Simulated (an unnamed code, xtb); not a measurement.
# CH4AlClSi+: which of two structures lies lower

Structure a: a doublet given by its coordinates. Structure b: a doublet given by its coordinates. Both are isolated ions in the gas phase, relaxed with PBE0-D3(BJ)/def2-SVP.

a (Å):

```
atom    x (Å)    y (Å)    z (Å)
   C  -2.5009  -0.2900   0.3232
  Al  -1.0074  -1.5307   0.7212
  Cl   0.4560   0.3114   0.6635
  Si  -1.5198   1.2896   0.2325
   H  -1.6639   2.2380   1.3579
   H  -1.3061   1.8739  -1.1090
   H  -3.2572  -0.2953   1.1276
   H  -3.0053  -0.5526  -0.6232
```

Close contacts (Å): C1–Al2 1.98, C1–Si4 1.86, Al2–Cl3 2.35, Cl3–Si4 2.25, C1–H7 1.10, C1–H8 1.10, Si4–H5 1.48, Si4–H6 1.48.

b (Å):

```xyz
8

C     1.7365    1.8428    1.2059
Al   -1.5546    3.3921    1.6157
Cl   -3.1745    4.4863    1.0357
Si    0.0483    1.6396    1.9577
H     1.6984    2.1703    0.1578
H     2.3319    2.5577    1.7980
H     2.2413    0.8629    1.2503
H    -0.0306    1.2186    3.3853
```

Close contacts (Å): C1–Si4 1.86, Al2–Cl3 2.04, Al2–Si4 2.40, C1–H5 1.10, C1–H6 1.10, C1–H7 1.10, Si4–H8 1.49.

**Question.** Estimate which is lower in electronic energy at CCSD(T)/def2-SVP + ΔMP2/def2-TZVPP, and by roughly how much.

**Answer.** The CCSD(T)/def2-SVP + ΔMP2/def2-TZVPP calculation puts structure a lower, by 8.3 kcal/mol.

How the difference moves with the method:

```tsv
level	geometry	E(b) − E(a) (kcal/mol)	departure from the last row (kcal/mol)	job, with rough time for the two
PBE0-D3(BJ)/def2-SVP	PBE0-D3(BJ)/def2-SVP	+6.0	−2.3	optimisation, 2.1 min
HF/def2-SVP	PBE0-D3(BJ)/def2-SVP	+5.9	−2.4	part of the CCSD(T) run
MP2/def2-SVP	PBE0-D3(BJ)/def2-SVP	+7.7	−0.6	part of the CCSD(T) run
CCSD(T)/def2-SVP	PBE0-D3(BJ)/def2-SVP	+4.8	−3.4	single point
CCSD(T)/def2-SVP + ΔMP2/def2-TZVPP	PBE0-D3(BJ)/def2-SVP	+8.3		single point, 22 s
```

None of the levels shown reverses the order. The largest departure from CCSD(T)/def2-SVP + ΔMP2/def2-TZVPP is that of CCSD(T)/def2-SVP, 3.4 kcal/mol. Levels run at GFN2-xTB geometries aren't shown. The last row adds to CCSD(T) the change of the MP2 difference between the two basis sets, here +3.4 kcal/mol, a large step that makes the value less sure.

With harmonic frequencies from PBE0-D3(BJ)/def2-SVP (ideal gas, rigid rotor, one conformer each, 298.15 K, 1 atm): the zero-point term adds +0.9 kcal/mol; ΔH is +9.9 and ΔG +7.8 kcal/mol.

Open shells are spin-unrestricted. The correlated steps freeze 16 core orbitals. Mirror images aren't counted in ΔG. Programs: unnamed code; the last row on 2 threads of Arm Neoverse V2 on a shared host.

Hardware: 14 timed runs behind this (inputs of 8 atoms), on 2 threads of Arm Neoverse V2. The machines were shared with other jobs. The unnamed code was a development build.
